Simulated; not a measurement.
The structure below was handed to an optimiser as a first guess. GeH5, start shape: pentagonal planar.

```xyz
6

Ge     0.0000     0.0000     0.0000
H      1.4881     0.0000     0.0000
H      0.4599     1.4153     0.0000
H     -1.2039     0.8747     0.0000
H     -1.2039    -0.8747     0.0000
H      0.4599    -1.4153     0.0000
```
Charge 0, spin multiplicity 2.

Task: Does this structure survive relaxation with frozen-core CCSD(T)/def2-TZVP, unrestricted, and what comes out?

Result: After 5 energy evaluations the energy has fallen by 25.9 kcal/mol and the intended bonds are there, in a shape that is pentagonal planar. The end point (D5h): saddle of order 5, 1738i, 1738i, 976i, 976i, 445i cm⁻¹. The lowest imaginary mode moves mainly H4, H5, H6, H3. The symmetry of the start probably held the run here.
Followed downhill from there, the structure relaxes by a further 130.4 kcal/mol and now it ends as separated GeH4 + H (closest contact H2···H6 4.0 Å), SMILES [GeH4].[H]. No longer counted as bonds: Ge1–H2 (1.67 → 4.64 Å). The end point (C2v): very flat minimum (lowest mode 9i cm⁻¹; its symmetry is not resolved).

Final geometry:
```xyz
6

Ge    -0.7731     0.0000     0.0000
H      3.8656     0.0000     0.0001
H      0.1117     1.0829    -0.6273
H     -1.6580     0.6273     1.0829
H     -1.6580    -0.6273    -1.0828
H      0.1118    -1.0828     0.6272
```

For the final GeH4 + H, <S²> of the reference = 0.75. At the D5h saddle: <S²> of the reference determinant is 1.91 against 0.75 for a pure state, so the energy is that of a mixture of spin states. At the end point: Which piece holds the spin is not read from the run. At the end point: Distances between the pieces and their soft modes are only loosely converged. Bonds are judged by distance (1.2 times the sum of covalent radii, 1.32 for bridging hydrogen, 1.5 where pieces are held stiffly; atoms across a flat four-ring of two O, N, S or halogen bridges, and doubly bridged s-block atoms, are not joined).
